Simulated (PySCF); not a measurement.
## [V(CN)4]-: multiplets, ligand field and magnetism

[V(CN)4]- holds V(III), d2, at total charge -1. The structure is a model geometry with rigid ligands and bond lengths from ionic radii, not a minimum; coordination tetrahedral, point group Td, metal–donor distances 1.92 Å.

```
9

V     0.0000    0.0000    0.0000
C     1.1085    1.1085    1.1085
N     1.7811    1.7811    1.7811
C    -1.1085   -1.1085    1.1085
N    -1.7811   -1.7811    1.7811
C    -1.1085    1.1085   -1.1085
N    -1.7811    1.7811   -1.7811
C     1.1085   -1.1085   -1.1085
N     1.7811   -1.7811   -1.7811
```

Method (PySCF 2.14, density fitting): CASSCF(2,5) with orbitals averaged over all microstates of the shell, strongly contracted NEVPT2 on the averaged canonical orbitals; basis x2c-TZVPall on the metal, x2c-SVPall elsewhere; spin-free X2C; gas phase; spin-orbit coupling by state interaction with the mean-field operator over all roots.

Spin-free states:

| 2S+1 | deg. | symmetry | free-ion term | CASSCF / cm⁻¹ | NEVPT2 / cm⁻¹ | f(ED) | occupations |
| --- | --- | --- | --- | --- | --- | --- | --- |
| 3 | 1 | 3A2 | 3F 1.00 | 0 | 0 | – | 1.0 1.0 0.0 0.0 0.0 |
| 1 | 2 | 1E | 1D 0.71 | 12808 | 10332 | – | 1.0 1.0 0.0 0.0 0.0 |
| 3 | 3 | 3T2 | 3F 1.00 | 11711 | 12366 | 0 | 0.5 0.5 0.3 0.3 0.3 |
| 3 | 3 | 3T1 | 3F 0.69 | 18130 | 17938 | 1.1e-02 | 0.4 0.4 0.4 0.4 0.4 |
| 1 | 1 | 1A1 | 1G 0.91 | 22085 | 18310 | – | 0.9 0.9 0.1 0.1 0.1 |
| 1 | 3 | 1T2 | 1D 0.74 | 23874 | 22509 | – | 0.5 0.5 0.3 0.3 0.3 |
| 1 | 3 | 1T1 | 1G 1.00 | 26153 | 24397 | – | 0.5 0.5 0.3 0.3 0.3 |
| 3 | 3 | 3T1 | 3P 0.69 | 27659 | 26783 | 5.4e-03 | 0.1 0.1 0.6 0.6 0.6 |
| 1 | 2 | 1E | 1G 0.71 | 33843 | 33138 | – | 0.0 0.0 0.7 0.7 0.7 |
| 1 | 3 | 1T2 | 1G 0.74 | 37174 | 35598 | – | 0.0 0.0 0.7 0.7 0.7 |
| 1 | 1 | 1A1 | 1S 0.91 | 54943 | 47613 | – | 0.1 0.1 0.6 0.6 0.6 |

Energies are counted from the ground state at NEVPT2 level. Weights follow the labels. f(ED) is the electric-dipole oscillator strength from the ground state at the fixed geometry, without vibronic coupling; occupations, where given, run over the ligand-field orbitals from the lowest.

Ligand-field fit:

```csv
cm⁻¹,CASSCF
10Dq,10804
B,712
"B, free ion",1086
C,3168
"C, free ion",4071
rms of the fit,813
```

```csv
orbital,CASSCF / cm⁻¹,metal share,main function
1,0,0.94,degenerate set
2,0,0.94,degenerate set
3,10804,0.77,degenerate set
4,10804,0.77,degenerate set
5,10804,0.77,degenerate set
```

ζ = 145 cm⁻¹, against 209 for the free ion.

Spin-orbit levels:

```json
{"E / cm⁻¹": "0.0", "deg.": "3", "make-up": "1.00 3A2"}
{"E / cm⁻¹": "10311.9", "deg.": "2", "make-up": "0.99 1E"}
{"E / cm⁻¹": "12332.3", "deg.": "1", "make-up": "1.00 3T2"}
{"E / cm⁻¹": "12351.8", "deg.": "3", "make-up": "1.00 3T2"}
{"E / cm⁻¹": "12388.8", "deg.": "3", "make-up": "1.00 3T2"}
{"E / cm⁻¹": "12403.2", "deg.": "2", "make-up": "0.99 3T2"}
{"E / cm⁻¹": "17879.9", "deg.": "3", "make-up": "1.00 3T1"}
{"E / cm⁻¹": "17886.8", "deg.": "2", "make-up": "1.00 3T1"}
{"E / cm⁻¹": "17978.2", "deg.": "1", "make-up": "0.79 3T1 + 0.21 1A1"}
{"E / cm⁻¹": "18008.4", "deg.": "3", "make-up": "1.00 3T1"}
```

Only the lowest levels are listed: 23 of 45 states.

Magnetism:

The ground multiplet follows a spin Hamiltonian with S = 1, g = 1.959, 1.959, 1.959, D = 0 (spin-orbit part alone); the lowest levels hold 100 % of the spin-free ground state. μeff is 2.82 μB at 300 K and 2.77 μB at 10 K; the spin-only value is 2.83 μB.

```csv
T / K,χT / cm³ K mol⁻¹,μeff / μB
2,0.960,2.77
5,0.961,2.77
10,0.961,2.77
20,0.962,2.77
30,0.963,2.78
50,0.966,2.78
75,0.968,2.78
100,0.971,2.79
150,0.977,2.79
200,0.982,2.80
250,0.988,2.81
300,0.994,2.82
```

Powder magnetisation at 2 K: 0.42 μB at 0.5 T, 0.80 μB at 1 T, 1.36 μB at 2 T, 1.66 μB at 3 T, 1.89 μB at 5 T, 1.94 μB at 7 T.

The geometry is a model, and the complex may not exist in this form. An active orbital has only 0.74 squared overlap with the free ion's shell, so the metal shell alone is a small active space here. NEVPT2 on the d shell alone tends to put d–d bands too high for such charged or covalently bound ions.

The job took 14 s on one thread of Arm Neoverse V1 (shared host), with 160 basis functions, launched as `OMP_NUM_THREADS=1 python lf_run.py task.json out`.
